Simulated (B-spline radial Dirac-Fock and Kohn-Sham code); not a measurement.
## Dipole and non-dipole photoemission parameters of Th²⁺ 5s

System: the Th²⁺ ion, configuration [Rn] 5f1 6d1; threshold 303.0 eV (orbital energy of the model). Method: Dirac-Hartree-Slater photoionisation with a Latter tail; cross sections with all multipoles, angular parameters from the dipole term and its interference with E2. Computed with a radial finite-basis atomic code.

Input of the calculation (task.json; shells as n, l, electrons):

```json
{"items": [{
  "Z": 90,
  "q": 2,
  "cfg": [[1, 0, 2], [2, 0, 2], [2, 1, 6], [3, 0, 2], [3, 1, 6], [3, 2, 10], [4, 0, 2], [4, 1, 6], [4, 2, 10], [4, 3, 14], [5, 0, 2], [5, 1, 6], [5, 2, 10], [5, 3, 1], [6, 0, 2], [6, 1, 6], [6, 2, 1]],
  "A": 232,
  "rrms": 5.7848,
  "do": "xps",
  "hv": [60, 60.5, 99.7, 100, 110.0, 130.0, 150.0, 219.0, 236.0, 400, 451.0, 467.0, 500.0, 733.0, 751.0, 800, 838.0, 1090.0, 1280.0, 1486.9, 1900.0, 2000, 2480.0, 2520.0, 3290.0, 5414.7, 6000, 6680.0, 13500.0]
}]}
```

Run with: `python xray2_run.py task.json out`

For linearly polarised light dσ/dΩ = σ/(4π) [1 + β P₂(cos θ) + (δ + γ cos²θ) sin θ cos φ], with θ from the polarisation vector and φ the angle between the beam and the projection of the electron momentum on the plane normal to the polarisation.

```
hν (eV)  σ (kb)      β       γ
    400    44.2  1.014   0.216
    451    40.3  1.160   0.306
    467    39.1  1.196   0.330
    500    36.8  1.259   0.372
    733    24.7  1.496   0.546
    751    24.0  1.506   0.553
    800    22.1  1.531   0.570
    838    20.9  1.547   0.581
   1090    14.9  1.627   0.621
   1280    12.0  1.668   0.634
 1486.9    9.64  1.697   0.632
   1900    6.61  1.732   0.599
   2000    6.11  1.739   0.588
   2480    4.39  1.766   0.533
   2520    4.28  1.768   0.528
   3290       ?      ?       ?
 5414.7    1.21  1.833   0.168
   6000    1.01  1.839   0.110
   6680   0.834  1.845   0.050
  13500   0.225  1.874  -0.198
```

Question: Give the values at 3290 eV.

Answer: σ = 2.80 kb, β = 1.796, γ = 0.427. For an s subshell δ is negligible.
